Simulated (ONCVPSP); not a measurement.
**praseodymium: ONCV pseudisation with PBEsol, scalar-relativistic reference atom.**

Input for ONCVPSP 4.0.1:

```
# ATOM AND REFERENCE CONFIGURATION
# atsym  z   nc   nv     iexc    psfile
  Pr 59.00    9    4  -116133      upf
#
#   n    l    f
    1    0    2.00
    2    0    2.00
    2    1    6.00
    3    0    2.00
    3    1    6.00
    3    2   10.00
    4    0    2.00
    4    1    6.00
    4    2   10.00
    4    3    3.00
    5    0    2.00
    5    1    6.00
    6    0    2.00
#
# PSEUDOPOTENTIAL AND OPTIMIZATION
# lmax
    3
#
#   l,   rc,      ep,       ncon, nbas, qcut
    0    2.05    0.00    5    9    6.30
    1    2.85    0.00    4    8    5.50
    2    2.80    0.04    4    8    4.00
    3    0.90    0.00    5    8   13.30
#
# LOCAL POTENTIAL
# lloc, lpopt,  rc(5),   dvloc0
    4    4    0.55    6.00
#
# VANDERBILT-KLEINMAN-BYLANDER PROJECTORs
# l, nproj, debl
    0    2    2.00
    1    2    0.30
    2    1    0.80
    3    2    3.20
#
# MODEL CORE CHARGE
# icmod, fcfact, rcfact
    3    2.50    1.35
#
# LOG DERIVATIVE ANALYSIS
# epsh1, epsh2, depsh
   -3.00    5.00    0.02
#
# OUTPUT GRID
# rlmax, drl
    6.00    0.01
#
# TEST CONFIGURATIONS
# ncnf
    4
# nvcnf
#   n    l    f
    4
    4    3    3.00
    5    0    2.00
    5    1    6.00
    6    0    1.00
#
    4
    4    3    3.00
    5    0    2.00
    5    1    6.00
    6    0    0.00
#
    4
    4    3    2.00
    5    0    2.00
    5    1    6.00
    6    0    0.00
#
    4
    4    3    3.00
    5    0    2.00
    5    1    5.00
    6    0    2.00
#
```

Command:

```bash
oncvpsp.x < Pr.dat > Pr.out
```

Output (shortened: citation, most of the input echo, consistency checks and plot data are left out):

```
ONCVPSP  (Optimized Norm-Conservinng Vanderbilt PSeudopotential)
scalar-relativistic version 4.0.1

#   n    l    f        energy (Ha)
    1    0    2.00    -1.5360772E+03
    2    0    2.00    -2.4712759E+02
    2    1    6.00    -2.2114827E+02
    3    0    2.00    -5.3307421E+01
    3    1    6.00    -4.5080433E+01
    3    2   10.00    -3.3525777E+01
    4    0    2.00    -1.0588008E+01
    4    1    6.00    -7.9000082E+00
    4    2   10.00    -4.0572721E+00
    4    3    3.00    -4.7170951E-02
    5    0    2.00    -1.4350616E+00
    5    1    6.00    -7.8927855E-01
    6    0    2.00    -1.2789163E-01

Reference configufation results
  iterations    31
  all-electron total energy (Ha)   -9.23389474D+03

Begin loop to  construct optimized pseudo wave functions
and semi-local pseudopoentials for all angular momenta

Calculating optimized projector #   1

 for l=   0

    Fraction of norm inside rc  0.866205
    Optimizing pswf for qcut=   6.31 a_B^-1,  ecut=  19.88 Ha
    Residual kinetic energy error=  7.54D-06 Ha
 ERROR pspot:  first pseudo wave function has node,          program will stop
 ERROR pspot: try changing psp parameters for this l
```

The run stopped because the optimised pseudo-wave of the first projector has a node, so the radial equation cannot be inverted for a potential.

The run took about 0.25 s on one core of a shared server CPU.
